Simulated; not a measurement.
Candidate structures and what became of them. Ti(OH)3, drawn as [OH][Ti]([OH])[OH]. Multiplicity 2 throughout.

Atoms are numbered as in this geometry, which each start damages in one way:

```xyz
7

Ti     0.0622    -0.1299     0.1156
O      1.5241    -0.3439    -0.7385
H      2.2228    -0.0876    -1.3435
O     -0.3154    -0.9138     1.6110
H     -1.0943    -0.9285     2.1747
O     -1.1345     0.9224    -0.5239
H     -1.2648     1.4813    -1.2953
```
Charge 0, spin multiplicity 2.

The numbers are results of B3LYP (VWN5)/def2-TZVP, unrestricted, not measurements.

```csv
,start,first stationary point,final structure,point group,ΔE (kcal/mol)
A,bond Ti1-O4 stretched by 1.4 A,minimum,same bonds,C3h,0.0
B,"every atom displaced at random, sigma 0.10 A",minimum,same bonds,C3h,0.0
C,all coordinates scaled by 1.25,minimum,same bonds,C3h,0.0
D,bond O2-H3 stretched by 1.4 A,very flat minimum,complex of H2O3Ti + H (closest contact O···H 2.9 Å),Cs,70.0
E,all coordinates scaled by 0.88,minimum,same bonds,C3h,0.0
```

ΔE is the electronic energy of the final structure above the lowest one found. Bonds are judged by distance (1.2 times the sum of covalent radii, 1.32 for bridging hydrogen, 1.5 where pieces are held stiffly; atoms across a flat four-ring of two O, N, S or halogen bridges, and doubly bridged s-block atoms, are not joined). A few starts can't show that the lowest structure is among them.
The multiplicity was held at 2; other spin states were not compared, and one may lie lower.
D: Which piece holds the spin is not read from the run.
D: Distances between the pieces and their soft modes are only loosely converged.
